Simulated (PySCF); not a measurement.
**What moves σ(F)?**

GIAO PBE0/pcSseg-1 on GFN2-xTB geometries (PySCF 2.14.0 with density-fitted response routines, gas phase, non-relativistic):

```csv
SMILES,Hirshfeld charge (e) of F,σ(F) (ppm)
FC(F)(F)CC[SiH2][SiH3],-0.097,259.4
FC(F)(Cl)CCC[SiH3],-0.089,233.8
F[Si](F)(F)CCC[SiH3],-0.196,314.9
C[C@H](C[SiH3])CC(F)(F)F,-0.094,250.4
C#C[C@@H](C[SiH3])CC(F)(F)F,-0.096,251.8
FC(F)(F)CCC[SiH3],-0.098,256.9
```

Task: Fit σ(F) as a line in the Hirshfeld charge of F. How well does it hold?

Result: σ = 188.7 − 649.1 x, with x in e; correlation -0.97, rms deviation 6.4 ppm, largest 12.7 ppm at `FC(F)(Cl)CCC[SiH3]`. A charge says how many electrons sit at the atom, not how easily they circulate, so such a line holds only within like compounds.

Task: A further member, `FC(F)(F)CCCN[SiH3]`, has x = -0.100. What does the line predict, and what does the calculation give?

Result: The line gives 253.6 ppm; the calculation 256.9 ppm, a difference of 3.3 ppm, within the usual scatter of the fit.

Time and hardware: 7 timed runs behind this (PBE0/pcSseg-1 NMR shielding; inputs of 17 to 20 atoms) took 37 to 80 s of wall time each (median 69 s), on one thread of Arm Neoverse N1 or Arm Neoverse V1. The hosts were shared with other jobs, which can slow a run.
